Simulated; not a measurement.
Cost and result for the atomization energy of C$_{2}$H$_{6}$Cl$_{2}$O$_{3}$Si$_{2}$ (`O[SiH](Cl)/C=C\[Si](O)(O)Cl`) (15 atoms, 14 bonds).

Z-matrix (Å, degrees):
```
Si
Cl 1 2.062
C 1 1.863 2 105.0
O 1 1.620 2 112.1 3 -125.0
H 1 1.476 2 106.8 3 117.4
C 3 1.338 1 130.4 2 -117.3
H 3 1.093 1 113.1 2 62.3
H 4 0.969 1 116.8 2 76.3
Si 6 1.849 3 130.0 1 0.1
H 6 1.092 3 117.2 1 179.7
O 9 1.628 6 115.7 3 -82.1
O 9 1.641 6 110.3 3 39.0
Cl 9 2.058 6 106.5 3 157.8
H 11 0.958 9 119.2 6 -73.5
H 12 0.960 9 117.0 6 172.5
```

The species carries charge 0 and has multiplicity 1. The structure was optimised at the PBE0-D4/def2-TZVP level. It is one conformer, not always the lowest. Program: an electronic-structure code. All runs use 3 threads of an AMD EPYC 7R13 on a shared host and a share of an NVIDIA H100 80 GB. Times are those of one run each, without the atoms' runs, and a repeat can differ threefold. Electronic energies, without spin–orbit coupling; frozen cores. CCSD(T)/CBS adds CCSD(T) − MP2 in def2-TZVPP to the MP2 limit, and its time is that of the two runs behind it. T1 = 0.011; the RHF reference is unstable towards UHF. B3LYP takes the VWN-RPA correlation (the form of Gaussian; ORCA's B3LYP/G).

CCSD(T)/CBS is a level of theory with its own doubt, some kJ/mol a heavy atom from the limit and from the frozen cores, so smaller differences don't rank the functionals.

| level | functions | wall time |
| --- | --- | --- |
| r2SCAN-D4/def2-TZVPP (with forces) | 407 | 16 s |
| PBE0-D4/def2-TZVPP | 407 | 19 s |
| ωB97X-V/def2-TZVPP | 407 | 20 s |
| PBE-D4/def2-TZVPP (with forces) | 407 | 20 s |
| B3LYP-D4/def2-TZVPP (with forces) | 407 | 20 s |
| MP2/def2-QZVPP | 745 | 22 s |
| ωB97M-V/def2-TZVPP (with forces) | 407 | 22 s |
| B2PLYP/def2-TZVPP | 407 | 27 s |
| CCSD(T)/def2-TZVPP | 407 | 32 s |
| CCSD(T)/CBS(def2) | – | 53 s |

(1) What atomization energy does each give, and how far from CCSD(T)/CBS? (An estimate is asked.)

Results:

(1) The calculation gave: 
```
                             level  atomization (kcal/mol)  difference from CCSD(T)/CBS  per bond
r2SCAN-D4/def2-TZVPP (with forces)                  1453.9                          1.2       0.1
                PBE0-D4/def2-TZVPP                  1443.1                         -9.6      -0.7
                ωB97X-V/def2-TZVPP                  1450.2                         -2.5      -0.2
   PBE-D4/def2-TZVPP (with forces)                  1473.1                         20.4       1.5
 B3LYP-D4/def2-TZVPP (with forces)                  1437.9                        -14.8      -1.1
                    MP2/def2-QZVPP                  1479.6                         26.9       1.9
  ωB97M-V/def2-TZVPP (with forces)                  1454.0                          1.3       0.1
                 B2PLYP/def2-TZVPP                  1426.0                        -26.7      -1.9
                CCSD(T)/def2-TZVPP                  1406.8                        -45.9      -3.3
                 CCSD(T)/CBS(def2)                  1452.7                          0.0       0.0
```

In def2-TZVPP, CCSD(T) changes the Hartree–Fock value by +366.2 kcal/mol (the triples alone add +26.3 kcal/mol) and MP2 changes it by +411.7 kcal/mol; breaking electron pairs costs correlation energy, which Hartree–Fock lacks. The D4 term adds +20.5 kcal/mol with B3LYP and +11.1 kcal/mol with PBE0; it sums over pairs of atoms, weighted by their polarisabilities, and B3LYP, whose exchange is more repulsive, gets the larger term. From PBE to PBE0 (25 % exact exchange), in def2-TZVPP and without D4, the atomization energy moves by −28.3 kcal/mol: exact exchange takes away binding that semilocal exchange gives to molecules.
